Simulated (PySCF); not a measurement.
Work out the structure from these simulated measurements.

Formula: C6H7N.

- 1H NMR: chemical shifts (computed TMS as zero) by class: 6.64 (1 H), 6.40 (1 H), 5.80 (1 H), 5.62 (1 H), 5.57 (1 H), 3.02 (2 H) ppm [GIAO PBE0/pcSseg-1]
- UV, first state: lowest singlet excitation: 5.78 eV (215 nm, f = 0.835) [TDDFT PBE0/def2-SVPD]
- Triplet: lowest triplet excitation (Tamm–Dancoff): 3.17 eV [TDA PBE0/def2-SVPD]
- 13C NMR: chemical shifts (computed TMS as zero) by class: 144.4 (1 C), 144.2 (1 C), 131.6 (1 C), 127.1 (1 C), 121.1 (1 C), 23.2 (1 C) ppm [GIAO PBE0/pcSseg-1]
- Dipole: 4.06 D [PBE0/def2-SVPD]
- Rotational structure: rotational constants A, B, C: 10.514, 1.001, 0.968 GHz [GFN2-xTB]
- NMR, other nuclei: isotropic shieldings of nuclei other than C and H, by class: -33 (1 N) ppm [GIAO PBE0/pcSseg-1]
- Polarisability: 81.9 au [PBE0/def2-SVPD]

Electronic properties: PySCF, gas phase, density fitting. Levels stand in brackets. The structure is a single GFN2-xTB conformer in the gas phase; no vibrational or solvent corrections. NMR values are class means; diastereotopic atoms form classes of their own.

**Question.** What is the compound? Reason from the data.

**Answer.** Numbering: `[CH2:1]=[CH:2]/[CH:3]=[CH:4]/[CH2:5][C:6]#[N:7]`. Its formula, C6H7N, gives 4 degrees of unsaturation: 0 rings and 4 π bonds in the structure found. 6 carbons fall into 6 classes; from least to most shielded: alkene CH carbon [C2] (144.4 ppm), alkene CH carbon [C3] (144.2 ppm), alkene CH carbon [C4] (131.6 ppm), terminal =CH2 carbon [C1] (127.1 ppm), nitrile carbon [C6] (121.1 ppm), sp3 carbon next to a nitrile [C5] (23.2 ppm). Hydrogen classes from least to most shielded: 1 H on an alkene CH carbon, C2 (6.64 ppm), 1 H on an alkene CH carbon, C3 (6.40 ppm), 1 H on an alkene CH carbon, C4 (5.80 ppm), 1 H on a terminal =CH2 carbon, C1 (5.62 ppm), 1 H on a terminal =CH2 carbon, C1 (5.57 ppm), 2 H on an sp3 carbon next to a nitrile, C5 (3.02 ppm). The other shieldings belong to: -33 ppm, nitrile nitrogen [N7]. S1 is mainly HOMO→LUMO (weight 0.96); the largest Löwdin shares of the orbital it empties are 0.26 on the terminal =CH2 carbon, 0.23 on an alkene CH carbon, 0.19 on an alkene CH carbon and 0.17 on an alkene CH carbon, of the orbital it fills 0.24 on the terminal =CH2 carbon, 0.23 on an alkene CH carbon, 0.16 on an alkene CH carbon and 0.15 on an alkene CH carbon. The optimised geometry has point group C1 and is an asymmetric top. Structure: `C=C/C=C/CC#N`. Computed isomers that give other values at the same levels: `N#CC[C@]12C[C@H]1C2` (rotational constant A: 6.698 GHz; this holds for the one conformer computed); `Cc1ccccn1` (rotational constant A: 5.782 GHz; this holds for the one conformer computed); `C#CCCCC#N` (rotational constant A: 5.081 GHz; this holds for the one conformer computed). The assignments are read from this structure; whether some other isomer fits the data as well wasn't checked.

The values belong to the conformer `[CH2:1]=[CH:2]/[CH:3]=[CH:4]/[CH2:5][C:6]#[N:7]`: C1–C2–C3–C4 180°, C3–C4–C5–C6 119°.

Cost: 5 timed runs behind this (inputs of 14 atoms) took 14 to 31 s of wall time each (median 22 s), on one thread of Intel Xeon 6975P-C (where recorded). Of these: PBE0/pcSseg-1 NMR shielding, 14 s; TDDFT PBE0/def2-SVPD, 20 s. The times give a sense of scale, and aren't a controlled comparison. Some hosts were shared with other jobs.
